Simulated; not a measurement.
`C#C[SiH](Cl)Cl` + NH₃ → `N[SiH](Cl)Cl` + `C#C`  (ligand exchange at the Si–C bond)

Calculated with an electronic-structure code (gas phase, PBE0-D4/def2-TZVP geometries, no zero-point term in ΔE). CCSD(T)/CBS is the MP2 limit (def2-TZVPP, def2-QZVPP) plus CCSD(T) − MP2 in def2-TZVPP, frozen cores. This one scheme is used for every species. Functionals use def2-TZVPP. Each species was taken in one conformer, which may not be the lowest.

```json
{"level": "PBE", "ΔE (kJ/mol)": "-24.6"}
{"level": "LC-ωPBE", "ΔE (kJ/mol)": "-35.9"}
```

Task: What does CCSD(T)/CBS give? (Best estimate.)

Result: The calculation gave: -29.1 kJ/mol. The listed levels differ from it by 4.5, -6.8 kJ/mol.

Task: What do rigid-rotor, harmonic-oscillator terms from PBE0-D4/def2-TZVP frequencies (298.15 K, 1 bar) make of the CCSD(T)/CBS value? (Best estimate.)

Result: Computed: ΔZPE = -2.0 kJ/mol, ΔH = -32.3 kJ/mol, ΔS = -6 J/(mol·K), ΔG = -30.5 kJ/mol.

Largest T1 diagnostic among the species: 0.013.

From BLYP to BHLYP (50 % exact exchange), in def2-TZVPP and without D4, ΔE moves by −8.2 kJ/mol. In def2-TZVPP, CCSD(T) changes the Hartree–Fock value by +10.2 kJ/mol (the triples alone add +2.5 kJ/mol) and MP2 changes it by +12.3 kJ/mol. Leaving LDA and LC-ωPBE aside and taking each functional with its dispersion term where it has one, the values, not all of them listed here, spread over 12.3 kJ/mol, from CAM-B3LYP-D4 to revPBE-D4. LDA lies −9.0 kJ/mol from PBE without D4.

CCSD(T)/CBS has its own doubt, a few kJ/mol and more with outer-core shells, so smaller differences from it don't rank the levels.

Wall-clock times of runs on species here (4 to 7 atoms): LC-wPBE/def2-TZVPP single point, 0.75 s; PBE-D4/def2-TZVPP single point (4 runs), 0.4 to 6 s each; CCSD(T)/def2-QZVPP single point (2 runs), 10 s each; PBE0-D4/def2-TZVP vibrational analysis (4 runs), 6 s to 4.8 min each. They ran on 2 threads of AMD EPYC 7R13 (where recorded). Some hosts were shared with other jobs. The program was a development build.
